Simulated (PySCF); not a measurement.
Input for PySCF:
```python
from pyscf import gto, scf, mcscf, mrpt
import numpy

mol = gto.Mole()
mol.atom = '''
    F    -1.574804   -0.984391    0.069684
    C    -0.849563    0.042296    0.006770
    F    -1.470768    1.131965   -0.096877
    Br    0.928787   -0.045198    0.005832
'''
mol.basis = 'sto-3g'
mol.charge = 1
mol.spin = 0
mol.verbose = 4
mol.build()

mf = scf.RHF(mol)
mf.kernel()
mc = mcscf.CASSCF(mf, 3, 4)
mc.fix_spin_(ss=0.0)
mc.kernel()
occ = numpy.linalg.eigvalsh(mc.fcisolver.make_rdm1(mc.ci, mc.ncas, mc.nelecas))[::-1]
ss = mc.fcisolver.spin_square(mc.ci, mc.ncas, mc.nelecas)[0]
print('natural occupations', occ.round(4), ' <S^2>', round(ss, 4))
e2 = mrpt.NEVPT(mc).kernel()
print('E(NEVPT2) = %.10f' % (mc.e_tot + e2))
```

Problem. Estimate the number of basis functions that CASSCF(4,3)+NEVPT2/STO-3G (PySCF) returns for this input.

Solution. 33

Problem. What is the computed NEVPT2 correction (CASSCF(4,3)+NEVPT2/STO-3G)?

Solution. -0.1194 Eh. It belongs to a symmetry-broken CASSCF solution: the active orbitals mix σ and π character and treat the two fluorines unequally, though the cation is nearly planar. Another choice of active orbitals can give another value.

Problem. Predict the SCF-reference HOMO energy from CASSCF(4,3)+NEVPT2/STO-3G.

Solution. -17.92 eV

Problem. What SCF-reference Mulliken (on the basis functions themselves) charges in atom order does CASSCF(4,3)+NEVPT2/STO-3G give?

Solution. F1 0.04, C2 0.47, F3 0.04, Br4 0.46
